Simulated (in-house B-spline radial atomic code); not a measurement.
Whole-atom quantities along the 66-electron series, configuration [Kr] 4d10 4f14 5s2 5p4. Computed with a radial B-spline atomic code at the basis-set limit: non-relativistic Hartree-Fock, average of the configuration, point nuclei.

For ions that NIST doesn't list, the configuration is carried over from the isoelectronic series.

This level leaves out relativity, spin-orbit splitting included, which matters for heavy ions.

```csv
ion,Z,E/Z² (Eh),Σ<r²> (bohr²),n(0)/Z³ (bohr⁻³),Lamb diamagnetic shielding (ppm),repulsion over attraction
Am29+,95,-3.0298,7.4825,0.72276,11748.6,0.13025
Cm30+,96,-3.0393,7.2227,0.72304,11895.3,0.12922
Bk31+,97,-3.0486,6.9769,0.72331,12042,0.1282
Cf32+,98,-3.0578,6.7441,0.72357,12188.7,0.1272
Es33+,99,-3.0668,6.5233,0.72383,12335.3,0.1262
Fm34+,100,-3.0757,6.3136,0.72409,12481.9,0.12522
Md35+,101,-3.0844,6.1143,0.72434,12628.6,0.12425
No36+,102,-3.093,5.9247,0.72459,12775.2,0.12329
Lr37+,103,-3.1015,5.7442,0.72484,12921.7,0.12235
Rf38+,104,-3.1098,5.572,0.72508,13068.3,0.12141
Db39+,105,-3.118,5.4078,0.72532,13214.9,0.12049
Sg40+,106,-3.1261,5.251,0.72555,13361.4,0.11958
Bh41+,107,-3.134,5.1012,0.72578,13508,0.11868
Hs42+,108,-3.1419,4.9579,0.72601,13654.5,0.11779
Mt43+,109,-3.1496,4.8207,0.72623,13801,0.11691
Ds44+,110,-3.1572,4.6893,0.72645,13947.5,0.11604
Rg45+,111,-3.1646,4.5634,0.72667,14094,0.11519
Cn46+,112,-3.172,4.4427,0.72688,14240.5,0.11434
Fl48+,114,-3.1864,4.2155,0.7273,14533.4,0.11269
Mc49+,115,-3.1935,4.1086,0.7275,14679.9,0.11187
Lv50+,116,-3.2004,4.0058,0.72771,14826.4,0.11107
Ts51+,117,-3.2072,3.9068,0.7279,14972.8,0.11028
Og52+,118,-3.214,3.8116,0.7281,15119.2,0.1095
```

(1) With what power of Z does the column «Σ<r²> (bohr²)» change over this range?

## Answers

(1) A fit of the logarithm of its size against log Z from Z = 95 to 118 has slope -3.10. Unscreened non-relativistic hydrogenic orbitals would give -2.

Run times: 23 timed runs behind this took 0.06 to 0.23 s of wall time each (median 0.11 s), on one thread (processor not recorded).
